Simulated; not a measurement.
Series HgX2: binding per atom (eV) at several levels, gas phase, relaxed structures. Core potentials for Hg, I in the def2 sets, no spin–orbit coupling. Binding counts from free atoms in the multiplicity of their measured ground term, without zero-point energy. The structures are stationary points that may keep the symmetry of their start. Correlated methods freeze inner cores and use unrestricted references for open shells.

| species | state | geometry | PBE0-D4/def2-SVP | PBE0-D4/def2-TZVP | BHLYP-D4/def2-TZVP | MP2/def2-TZVP | CCSD(T)/def2-TZVPP |
| --- | --- | --- | --- | --- | --- | --- | --- |
| HgI2 | singlet | PBE-D4/def2-TZVP | 1.06 | 1.17 | 1.06 | 1.11 | 1.02 |
| HgH2 | singlet | r2SCAN-D4/def2-TZVP | 1.16 | 1.24 | 1.26 | 1.07 | 1.25 |
| HgF2 | singlet | PBE0-D4/def2-TZVP | 1.69 | 1.76 | 1.52 | 1.79 | 1.67 |
| HgBr2 | singlet | PBE-D4/def2-TZVP | 1.31 | 1.39 | 1.27 | 1.32 | 1.25 |
| HgCl2 | singlet | B3LYP-D4/def2-TZVP | 1.48 | 1.57 | 1.42 | 1.49 | 1.42 |
| Hg(OH)2 (HgO2H2) | singlet | r2SCAN-D4/def2-TZVP | 2.49 | 2.56 | 2.36 | 2.57 | 2.53 |
| Hg(CN)2 (HgC2N2) | singlet | B3LYP-D4/def2-SVP | 4.33 | 4.34 | 3.97 | 4.41 | 4.14 |
| HgMe2 (C2H6Hg) | singlet | PBE0-D4/def2-TZVP | 3.29 | 3.30 | 3.21 | 3.19 | 3.23 |

Task: Estimate the column for PBE-D4/def2-TZVP.

Result: HgI2 1.17; HgH2 1.23; HgF2 1.96; HgBr2 1.40; HgCl2 1.60; Hg(OH)2 (HgO2H2) 2.72; Hg(CN)2 (HgC2N2) 4.60; HgMe2 (C2H6Hg) 3.33.

Run times: 92 timed runs behind this (inputs of 3 to 9 atoms) took 0.35 s to 2.6 min of wall time each (median 3 s), on 2 to 4 threads of various Arm Neoverse and Intel Xeon processors. For example: PBE0-D4/def2-SVP single point (8 runs), 0.35 to 2.4 s each; CCSD(T)/def2-TZVPP single point (12 runs), 2.6 s to 2.6 min each. This isn't a like-for-like benchmark. The hosts were shared, so the times are rough. The program was a development build.
